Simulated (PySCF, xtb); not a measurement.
C4H10OSi, SMILES C1(CC1)(C)[SiH2]O.

GFN2-xTB run with xtb at its own geometry gives an orbital gap of 5.97 eV and a dipole moment of 1.43 D.

Geometry: B3LYP-D3(BJ)/def2-SVP. This is a generated structure with no PubChem entry under its InChIKey; it may be hypothetical. One conformer was computed; it need not be the lowest.

Problem. What does PBE/def2-TZVP run with PySCF give? (The exact figures need the calculation; the answer reports its results.)

Solution. gap 6.01 eV (levels -6.53 and -0.51 eV), dipole 1.77 D.
